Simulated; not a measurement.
MoN(NMe2)3 (C₆H₁₈MoN₄). The state is a singlet with charge 0. Geometry PBE-D4/def2-SVP.

```xyz
29

Mo    0.238    0.612   -0.263
N     0.791    2.043   -0.880
N    -1.722    0.622   -0.570
C    -2.556   -0.493   -0.143
C    -2.506    1.666   -1.212
H    -3.336   -0.168    0.587
H    -1.955   -1.287    0.350
H    -3.085   -0.966   -1.005
H    -1.852    2.501   -1.525
H    -3.036    1.276   -2.114
H    -3.287    2.067   -0.523
N     0.723    0.635    1.661
C     0.392   -0.484    2.532
C     1.413    1.694    2.382
H     1.307   -0.934    2.989
H    -0.131   -1.292    1.979
H    -0.276   -0.170    3.370
H     1.654    2.530    1.700
H     0.787    2.089    3.218
H     2.363    1.322    2.836
N     1.174   -0.809   -1.283
C     2.144   -0.629   -2.354
C     0.932   -2.218   -1.006
H     3.125   -1.096   -2.094
H     2.308    0.447   -2.547
H     1.795   -1.110   -3.299
H     0.188   -2.353   -0.192
H     0.540   -2.753   -1.904
H     1.867   -2.742   -0.690
```

In the def2 sets Mo takes a core potential, while STO-3G treats all electrons; there is no spin–orbit coupling. Single mean-field runs in def2-TZVP are fitted with def2-universal-jkfit. The restricted singlet is unstable towards broken spin symmetry in Hartree–Fock (as tested in another run); at HF/STO-3G, LDA (SPW92)/def2-TZVP, PBE-D4/def2-SVP, PBE-D4/def2-TZVP and others this wasn't settled.

(1) Estimate the orbital energies around the gap (eV) with HF/STO-3G, LDA (SPW92)/def2-TZVP, PBE-D4/def2-SVP, PBE-D4/def2-TZVP, revPBE-D4/def2-TZVP.

Results:

(1) 
```json
{"orbital": "HOMO−9", "HF/STO-3G": "-12.48", "LDA (SPW92)/def2-TZVP": "-8.84", "PBE-D4/def2-SVP": "-8.73", "PBE-D4/def2-TZVP": "-8.79", "revPBE-D4/def2-TZVP": "-8.75"}
{"orbital": "HOMO−8", "HF/STO-3G": "-11.33", "LDA (SPW92)/def2-TZVP": "-8.43", "PBE-D4/def2-SVP": "-8.24", "PBE-D4/def2-TZVP": "-8.30", "revPBE-D4/def2-TZVP": "-8.25"}
{"orbital": "HOMO−7", "HF/STO-3G": "-11.16", "LDA (SPW92)/def2-TZVP": "-8.43", "PBE-D4/def2-SVP": "-8.24", "PBE-D4/def2-TZVP": "-8.30", "revPBE-D4/def2-TZVP": "-8.25"}
{"orbital": "HOMO−6", "HF/STO-3G": "-11.16", "LDA (SPW92)/def2-TZVP": "-8.37", "PBE-D4/def2-SVP": "-8.20", "PBE-D4/def2-TZVP": "-8.26", "revPBE-D4/def2-TZVP": "-8.21"}
{"orbital": "HOMO−5", "HF/STO-3G": "-8.86", "LDA (SPW92)/def2-TZVP": "-6.98", "PBE-D4/def2-SVP": "-6.74", "PBE-D4/def2-TZVP": "-6.82", "revPBE-D4/def2-TZVP": "-6.75"}
{"orbital": "HOMO−4", "HF/STO-3G": "-8.86", "LDA (SPW92)/def2-TZVP": "-6.98", "PBE-D4/def2-SVP": "-6.74", "PBE-D4/def2-TZVP": "-6.82", "revPBE-D4/def2-TZVP": "-6.75"}
{"orbital": "HOMO−3", "HF/STO-3G": "-8.58", "LDA (SPW92)/def2-TZVP": "-6.64", "PBE-D4/def2-SVP": "-6.41", "PBE-D4/def2-TZVP": "-6.49", "revPBE-D4/def2-TZVP": "-6.43"}
{"orbital": "HOMO−2", "HF/STO-3G": "-7.73", "LDA (SPW92)/def2-TZVP": "-5.77", "PBE-D4/def2-SVP": "-5.53", "PBE-D4/def2-TZVP": "-5.63", "revPBE-D4/def2-TZVP": "-5.56"}
{"orbital": "HOMO−1", "HF/STO-3G": "-7.73", "LDA (SPW92)/def2-TZVP": "-5.77", "PBE-D4/def2-SVP": "-5.53", "PBE-D4/def2-TZVP": "-5.63", "revPBE-D4/def2-TZVP": "-5.56"}
{"orbital": "HOMO", "HF/STO-3G": "-6.32", "LDA (SPW92)/def2-TZVP": "-4.82", "PBE-D4/def2-SVP": "-4.60", "PBE-D4/def2-TZVP": "-4.70", "revPBE-D4/def2-TZVP": "-4.64"}
{"orbital": "LUMO", "HF/STO-3G": "6.11", "LDA (SPW92)/def2-TZVP": "-1.67", "PBE-D4/def2-SVP": "-1.37", "PBE-D4/def2-TZVP": "-1.51", "revPBE-D4/def2-TZVP": "-1.44"}
{"orbital": "LUMO+1", "HF/STO-3G": "6.11", "LDA (SPW92)/def2-TZVP": "-1.67", "PBE-D4/def2-SVP": "-1.36", "PBE-D4/def2-TZVP": "-1.50", "revPBE-D4/def2-TZVP": "-1.43"}
{"orbital": "LUMO+2", "HF/STO-3G": "8.25", "LDA (SPW92)/def2-TZVP": "-0.81", "PBE-D4/def2-SVP": "-0.24", "PBE-D4/def2-TZVP": "-0.53", "revPBE-D4/def2-TZVP": "-0.40"}
{"orbital": "LUMO+3", "HF/STO-3G": "8.33", "LDA (SPW92)/def2-TZVP": "-0.36", "PBE-D4/def2-SVP": "-0.01", "PBE-D4/def2-TZVP": "-0.19", "revPBE-D4/def2-TZVP": "-0.12"}
{"orbital": "LUMO+4", "HF/STO-3G": "8.33", "LDA (SPW92)/def2-TZVP": "-0.36", "PBE-D4/def2-SVP": "-0.01", "PBE-D4/def2-TZVP": "-0.19", "revPBE-D4/def2-TZVP": "-0.12"}
{"orbital": "LUMO+5", "HF/STO-3G": "12.08", "LDA (SPW92)/def2-TZVP": "0.07", "PBE-D4/def2-SVP": "0.60", "PBE-D4/def2-TZVP": "0.32", "revPBE-D4/def2-TZVP": "0.44"}
```

Timing: 5 timed runs behind this (inputs of 29 atoms) took 3.4 to 7.5 s of wall time each (median 5 s), on one NVIDIA H100 GPU, with 2 threads of AMD EPYC 7R13. Among them: PBE-D4/def2-TZVP single point, 4.9 s; PBE-D4/def2-SVP single point, 5 s; revPBE-D4/def2-TZVP single point, 7 s. Launch command: `dft run in.yaml --threads 2 --pin off --events-out ev --progress --plain --max-ram 32768MiB --backend cuda --devices 0, --max-vram 18GiB`. The times give a sense of scale, and aren't a controlled comparison. The hosts and some GPUs were shared, so the times are rough. The program was a development build.
